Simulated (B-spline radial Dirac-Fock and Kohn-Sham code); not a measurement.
# Np⁷⁺ 3s: cross section and angular parameters

System: the Np⁷⁺ ion, 1s2 2s2 2p6 3s2 3p6 3d10 4s2 4p6 4d10 4f14 5s2 5p6 5d10 5f1 6s2 6p5; threshold 5813.4 eV (orbital energy of the model). The computed values come from a radial finite-basis atomic code: Dirac-Hartree-Slater photoionisation with a Latter tail; cross sections with all multipoles, angular parameters from the dipole term and its interference with E2.

Input file task.json (cfg lists n, l and occupation; rrms is the nuclear radius in fm):

```json
{"items": [{
  "Z": 93,
  "q": 7,
  "cfg": [[1, 0, 2], [2, 0, 2], [2, 1, 6], [3, 0, 2], [3, 1, 6], [3, 2, 10], [4, 0, 2], [4, 1, 6], [4, 2, 10], [4, 3, 14], [5, 0, 2], [5, 1, 6], [5, 2, 10], [5, 3, 1], [6, 0, 2], [6, 1, 5]],
  "A": 237,
  "rrms": 5.7436,
  "do": "xps",
  "hv": [84.5, 86.0, 109.0, 126.0, 150, 200, 201.0, 488.0, 496.0, 631.0, 741.0, 745.0, 800, 833.0, 1000, 1120.0, 1290.0, 1486.9, 2030.0, 2500.0, 2820.0, 5220.0, 5250.0, 6130.0, 7800.0, 7850.0, 8047.8, 10600.0, 12000, 15000]
}]}
```

Run with: `python xray2_run.py task.json out`

For linearly polarised light dσ/dΩ = σ/(4π) [1 + β P₂(cos θ) + (δ + γ cos²θ) sin θ cos φ], with θ from the polarisation vector and φ the angle between the beam and the projection of the electron momentum on the plane normal to the polarisation.

```
hν (eV)  σ (kb)      β       γ
   6130    10.7  1.714   1.789
   7800    7.66  1.766   0.962
   7850    7.59  1.767   0.946
 8047.8    7.32  1.771   0.885
  10600    4.78  1.809   0.336
  12000       ?      ?       ?
  15000    2.63  1.837  -0.087
```

Q: Give the values at 12000 eV.

A: σ = 3.88 kb, β = 1.821, γ = 0.151. For an s subshell δ is negligible.
